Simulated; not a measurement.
Minus the highest occupied eigenvalue as an estimate of the ionisation energy, Hf60+ to Hf71+. The LB94 potential has the -1/r tail that LDA and GGA lack but no energy functional. Calculated with a radial shooting solver on a logarithmic mesh with Libxc functionals: scalar-relativistic Kohn-Sham, LB94 model potential, spin-polarised, spherical densities, finite nucleus; open shells are filled with parallel spins first (spin-orbit coupling, left out, can overturn this in heavy ions); Fermi nuclear charge, rms radius 5.347 fm.

| species | configuration | HOMO | -e(HOMO) (eV) | <r> (bohr) | IE, NIST (eV) | kind |
|---|---|---|---|---|---|---|
| Hf60+ | [Ne] 3s2 | 3s | 6575.3 | 0.190 | 6545 | theory |
| Hf61+ | [Ne] 3s1 | 3s up | 6703.2 | 0.189 | 6674 | theory |
| Hf62+ | [Ne] | 2p | 15003.2 | 0.0703 | 14678 | theory |
| Hf63+ | [He] 2s2 2p5 | 2p down | 15327.6 | 0.0699 | 14999 | theory |
| Hf64+ | [He] 2s2 2p4 | 2p down | 15650.2 | 0.0694 | 15351 | theory |
| Hf65+ | [He] 2s2 2p3 | 2p up | 16053.4 | 0.0689 | 15680 | theory |
| Hf66+ | [He] 2s2 2p2 | 2p up | 16387.6 | 0.0685 | 17280 | theory |
| Hf67+ | [He] 2s2 2p1 | 2p up | 16719.7 | 0.0681 | 17680 | theory |
| Hf68+ | [He] 2s2 | 2s | 18207.9 | 0.0769 | 18180 | theory |
| Hf69+ | [He] 2s1 | 2s up | 18528.1 | 0.0766 | 18502.3 | theory |
| Hf70+ | [He] | 1s | 74659 | 0.0189 | 74565.9 | theory |
| Hf71+ | 1s1 | 1s up | 76025 | 0.0188 | 76077.7 | theory |

Reference values: NIST Atomic Spectra Database (exp. = measured, semi-emp. = semi-empirical, theory = theoretical value adopted there). Open shells are spherical and high-spin; term and fine-structure splittings are not resolved. Spin-orbit splitting is averaged out at the scalar-relativistic level.

Run times: 12 timed runs behind this needed 0.02 to 0.08 s of wall time each (median 0.06 s), on one thread (processor not recorded).
